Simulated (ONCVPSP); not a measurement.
**hydrogen ONCV: all-electron and pseudo phase curves**

```
Element                 : hydrogen
Generator               : ONCVPSP 4.0.1
Type                    : optimised norm-conserving Vanderbilt (ONCV)
Functional              : LDA (Perdew-Zunger)
Relativity              : scalar-relativistic
Frozen core             : none
Valence charge          : 1
Reference configuration : 1s0.5 (charge +0.5)
Partial waves           : 1s: rc 1.15 bohr, ncon 3, nbas 7, qcut 6.1 1/bohr, 2 projectors, debl 2.7 Ha; p scattering state at 0.02 Ha: rc 1.25 bohr, ncon 5, nbas 9, qcut 6 1/bohr, 3 projectors, debl 2.3 Ha
Local potential         : polynomial inside 0.85 bohr (lpopt 4, dvloc0 0 Ha)
Core correction         : none
```

The phase is arctan(r·R′/R) of the radial function R(r), unwrapped; energies in Ha, scanned from -2 to 5 Ha. A pole is an energy at which the radial function vanishes at the test radius. The pseudo phase is shifted by a multiple of π to meet the all-electron one at the reference energy, and phase errors are pseudo minus all-electron; the curves can meet again beyond the range given. Levels narrower than the energy grid can be missing from the lists of poles.

| channel | radius (bohr) | reference energy (Ha) | poles, all-electron | poles, pseudo | unbroken range about the reference energy with phases within 0.05 rad | phase error 1 Ha above the reference energy (rad) |
| --- | --- | --- | --- | --- | --- | --- |
| s | 1.16 | -0.45 | 1.43 | 1.43 | the whole range | +0.000 |
| p | 1.27 | 0.02 | 4.84 | 4.84 | the whole range | -0.000 |

Phases in the s channel:

| E (Ha) | all-electron | pseudo |
| --- | --- | --- |
| -1.98 | 0.545 | 0.545 |
| -1.80 | 0.428 | 0.428 |
| -1.62 | 0.288 | 0.289 |
| -1.44 | 0.123 | 0.123 |
| -1.26 | -0.064 | -0.064 |
| -1.08 | -0.264 | -0.264 |
| -0.90 | -0.462 | -0.462 |
| -0.72 | -0.646 | -0.646 |
| -0.54 | -0.807 | -0.807 |
| -0.36 | -0.944 | -0.944 |
| -0.18 | -1.058 | -1.058 |
| 0.00 | -1.153 | -1.153 |
| 0.18 | -1.234 | -1.234 |
| 0.36 | -1.302 | -1.302 |
| 0.54 | -1.360 | -1.360 |
| 0.72 | -1.412 | -1.412 |
| 0.90 | -1.457 | -1.457 |
| 1.08 | -1.499 | -1.499 |
| 1.26 | -1.537 | -1.537 |
| 1.44 | -1.573 | -1.573 |
| 1.62 | -1.607 | -1.607 |
| 1.80 | -1.640 | -1.640 |
| 1.98 | -1.673 | -1.673 |
| 2.16 | -1.705 | -1.705 |
| 2.34 | -1.739 | -1.739 |
| 2.52 | -1.774 | -1.774 |
| 2.70 | -1.810 | -1.810 |
| 2.88 | -1.850 | -1.850 |
| 3.06 | -1.894 | -1.894 |
| 3.24 | -1.943 | -1.943 |
| 3.42 | -1.999 | -1.999 |
| 3.60 | -2.064 | -2.063 |
| 3.78 | -2.141 | -2.140 |
| 3.96 | -2.234 | -2.233 |
| 4.14 | -2.347 | -2.345 |
| 4.32 | -2.486 | -2.483 |
| 4.50 | -2.654 | -2.651 |
| 4.68 | -2.853 | -2.848 |
| 4.86 | -3.073 | -3.066 |

Timing: the ONCVPSP run behind this took 1.6 s of wall time on one thread (processor not recorded).
